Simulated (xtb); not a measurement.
Someone meant to run GFN2-xTB in xtb 6.7.1 on Cl2CrO2, charge -1, doublet, at a GFN2-xTB geometry (such geometries of metal compounds can be far from the true shape) (the multiplicity is a formal guess), atoms displaced at random by about 0.06 Å a coordinate.

Here is a job for xtb.
```
$ xtb mol.xyz --gfn 2 --chrg -1 --uhf 1 --ohess --alpb toluenne --json

# file mol.xyz
5

Cr     0.52632923    -0.09487170     0.23315337
O      1.53007371    -0.68847786    -0.85299121
O      0.69567838     0.15414200     1.61969136
Cl    -0.55263387     1.65607479    -0.77229645
Cl    -1.27385760    -1.33654503     0.17871255
```

What the program printed (banner, timings and long lists left out):

```
   ID    Z sym.   atoms
    1   24 Cr     1
    2    8 O      2, 3
    3   17 Cl     4, 5

           -------------------------------------------------
          |                Calculation Setup                |
           -------------------------------------------------

########################################################################
[ERROR] Program stopped due to fatal error
-2- Could not setup defaults
-1- solv_model_loadInternalParam: solvent: 'toluenne' is not parametrized
########################################################################
```

Find the mistake and give the fix.

The solvent name is misspelt. The program stops before any SCF cycle: `-1- solv_model_loadInternalParam: solvent: 'toluenne' is not parametrized`. Mend: a solvent from the ALPB list, or none as in the mended run.
```diff
-$ xtb mol.xyz --gfn 2 --chrg -1 --uhf 1 --ohess --alpb toluenne --json
+$ xtb mol.xyz --gfn 2 --chrg -1 --uhf 1 --ohess --json
```
The mended run converges to -19.63942 Eh.
